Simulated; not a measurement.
Fr, configuration [Rn] 7s1 (the NIST ground configuration). Calculated with a radial shooting solver on a logarithmic mesh with Libxc functionals: Dirac Kohn-Sham, BLYP, spin-unpolarised, spherical densities, finite nucleus; Fermi nuclear charge, rms radius 5.6951 fm.

Normalised radial functions P(r) = r R(r) (large component), r in bohr:

```
   r/bohr * 6p1/2, o 6p3/2, + 7s1/2 (the largest magnitude, 0.766, reaches the edge; | marks zero, & curves that meet)
 0.001546                             &+
 0.002538                             o&
 0.004135                             o&
 0.006791                             |&*
  0.01115                             |+o*
  0.01817                             +  o*
  0.02983                            +|   o*
  0.04899                            +| *o
   0.0798                        *  o |+
    0.131                       o*    | +
   0.2135                           + |  o  *
   0.3506                           + |    * o
   0.5757               *   o         |    +
   0.9378                        o  + *
     1.54                      +      |                    o     *
    2.529                             |     +              * o
     4.12                             |     *  o       +
    6.765                             *o           +
    11.02                             &   +
     18.1                             &
```

6p1/2: eigenvalue -15.334 eV, 4 radial nodes at r = 0.0574, 0.169, 0.399, 0.937 bohr, <r> = 2.06 bohr, 90 % of the charge inside 3.01 bohr. 6p3/2: eigenvalue -10.776 eV, 4 radial nodes at r = 0.0667, 0.188, 0.440, 1.04 bohr, <r> = 2.36 bohr, 90 % of the charge inside 3.49 bohr. 7s1/2: eigenvalue -2.114 eV, 6 radial nodes at r = 0.0170, 0.0691, 0.177, 0.393, 0.862, 2.13 bohr, <r> = 5.48 bohr, 90 % of the charge inside 8.18 bohr.

The calculation behind this needed 0.24 s (wall time) on one thread (processor not recorded).
